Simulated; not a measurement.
Question: Ionisation of the berkelium ion Bk2+, [Rn] 5f9, to [Rn] 5f8 as the strength of local exchange is varied. All-electron calculation, Dirac Kohn-Sham, Slater X-alpha exchange (alpha = 2/3 is LDA exchange), no correlation, spin-unpolarised, spherical densities, finite nucleus; open shells are shared between the two j in proportion to 2j + 1; Fermi nuclear charge, rms radius 5.82 fm (estimated from 0.836 A^(1/3) + 0.57 fm). Program: a radial shooting solver on a logarithmic mesh with Libxc functionals.

alpha  E(Bk2+) (hartree)  exchange (hartree)  IE (eV)  -e of the level emptied (eV)  <r> of it (bohr)
0.653        -32162.0068           -491.6337   22.673                15.267 (5f7/2)             1.263
0.667        -32172.5490           -502.3477   22.981                15.536 (5f7/2)             1.258
0.741        -32228.3326           -559.0983   24.653                17.004 (5f7/2)             1.234
0.815        -32284.2177           -616.0502   26.391                18.548 (5f7/2)             1.212
0.879        -32332.6326           -665.4679   27.945                19.940 (5f7/2)             1.195
0.891        -32341.7188           -674.7504   28.242                20.207 (5f7/2)             1.191
0.991        -32417.5407           -752.3100   30.776                22.501 (5f7/2)             1.166
?            -32148.4579           -477.8693   22.280                14.926 (5f7/2)             1.269

Which alpha was used in the last row?

Answer: alpha = 0.635. NIST Atomic Spectra Database: 21.6 +/- 0.4 eV (semi-empirical). The central value is not met in this range of alpha. Spin polarisation and multiplet splitting are left out, so open shells lie too high by an amount that depends on their filling. Sharing an open shell by 2j + 1 raises it above the true ground level by a part of the spin-orbit splitting, which enters the differences from NIST.

Beside tabulated values, note that spin-unpolarised runs miss the spin-polarisation part of the exchange energy of open shells.

Timing: 16 timed runs behind this needed 0.2 to 0.21 s of wall time each (median 0.2 s), on one thread (processor not recorded).
